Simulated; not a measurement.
Species: I. Configuration: [Kr] 4d10 5s2 5p5. All-electron calculation, scalar-relativistic Kohn-Sham, PBE, spin-polarised, spherical densities, point nucleus; open shells are filled with parallel spins first (spin-orbit coupling, left out, can overturn this in heavy ions). Program: a radial shooting solver on a logarithmic mesh with Libxc functionals.

Unscreened Slater integrals over Kohn-Sham orbitals (eV). They are taken over the spin-up orbitals.

\begin{tabular}{lr}
integral & value \\ \hline
F0(5p,5p) & 9.9881 \\
F2(5p,5p) & 5.2820 \\
F0(5p,5s) & 11.005 \\
G1(5p,5s) & 7.1000 \\
F0(5p,4d) & 12.718 \\
F2(5p,4d) & 3.2624 \\
G1(5p,4d) & 0.98497 \\
G3(5p,4d) & 0.90418 \\
F0(5s,5s) & 12.470 \\
F0(5s,4d) & 15.363 \\
G2(5s,4d) & 1.8217 \\
F0(4d,4d) & 26.659 \\
F2(4d,4d) & 13.484 \\
F4(4d,4d) & 8.9435 \\
\end{tabular}

Derived for the open shells (J is the average intra-shell exchange parameter used in DFT+U). 5p: J = F2/5 = 1.056 eV.

Timing: the calculation behind this needed 0.2 s of wall time on one thread of Arm Neoverse V2. The host was shared with other jobs.
